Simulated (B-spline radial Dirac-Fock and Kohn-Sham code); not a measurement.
## Magnetic form factor of the 5d shell of U¹⁶⁺

System: the U¹⁶⁺ ion, 1s2 2s2 2p6 3s2 3p6 3d10 4s2 4p6 4d10 4f14 5s2 5p6 5d8.

Method: Dirac-Fock densities. Computed with a radial B-spline solver. ⟨j_K⟩ is the integral of the 5d radial density with the spherical Bessel function j_K(4πsr), s = sin θ/λ.

| s (Å⁻¹) | ⟨j0⟩ | ⟨j2⟩ | ⟨j4⟩ |
| --- | --- | --- | --- |
| 0 | 1.0000 | 0.0000 | 0.0000 |
| 0.05 | 0.9860 | 0.0056 | 0.0000 |
| 0.1 | 0.9452 | 0.0217 | 0.0002 |
| 0.15 | 0.8802 | 0.0468 | 0.0008 |
| 0.2 | 0.7956 | 0.0784 | 0.0024 |
| 0.25 | 0.6970 | 0.1134 | 0.0056 |
| 0.3 | 0.5902 | 0.1487 | 0.0107 |
| 0.35 | 0.4814 | 0.1812 | 0.0181 |
| 0.4 | 0.3761 | 0.2084 | 0.0279 |
| 0.45 | 0.2789 | 0.2283 | 0.0397 |
| 0.5 | 0.1930 | 0.2400 | 0.0532 |
| 0.6 | 0.0631 | 0.2377 | 0.0823 |
| 0.7 | -0.0100 | 0.2070 | 0.1086 |
| 0.8 | -0.0363 | 0.1593 | 0.1266 |
| 0.9 | -0.0315 | 0.1073 | 0.1331 |
| 1 | -0.0115 | 0.0608 | 0.1280 |
| 1.1 | 0.0118 | 0.0254 | 0.1135 |
| 1.2 | 0.0311 | 0.0027 | 0.0934 |
| 1.4 | 0.0479 | -0.0109 | 0.0495 |
| 1.6 | 0.0408 | -0.0010 | 0.0163 |

Radial moments of the shell: ⟨r²⟩ = 0.7621, ⟨r⁴⟩ = 0.8272, ⟨r⁶⟩ = 1.188 in powers of bohr.
